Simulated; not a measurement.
BH6P (SMILES B.P) moved off its minimum; all values from the program, cores frozen in correlated methods.
(charge 0, multiplicity 1)
```xyz
8

B      0.4044     1.1409     0.7936
H      1.5281     0.7896     0.9818
H      0.3438     1.9678    -0.0590
H     -0.2935     1.0599     1.6989
P     -0.1816    -0.4375    -0.2374
H      0.4672    -0.7669    -1.5367
H     -1.5412    -0.3976    -0.7085
H     -0.1080    -1.6999     0.3280
```

Forces at PBE/def2-TZVPP (eV/Å):

```
atom      Fx      Fy      Fz
----  ------  ------  ------
B1     0.815  -1.193  -1.627
H2     0.577   0.010   0.310
H3    -0.276   0.604  -0.091
H4    -1.032   0.280   1.275
P5     0.180   0.900  -1.442
H6    -0.469   0.338   1.066
H7     0.326  -0.245   0.161
H8    -0.121  -0.693   0.348
```

### Question
Give the forces (eV/Å), the total energy and the dipole at CCSD(T)/cc-pV(T+d)Z.

### Answer

```tsv
atom	Fx	Fy	Fz
B1	0.980	-1.022	-1.496
H2	0.453	0.070	0.313
H3	-0.301	0.536	0.039
H4	-0.953	0.344	1.166
P5	-0.114	0.198	-1.949
H6	-0.587	0.454	1.377
H7	0.650	-0.223	0.303
H8	-0.129	-0.356	0.248
```
Energy -369.2622 hartree, dipole 3.79 D.
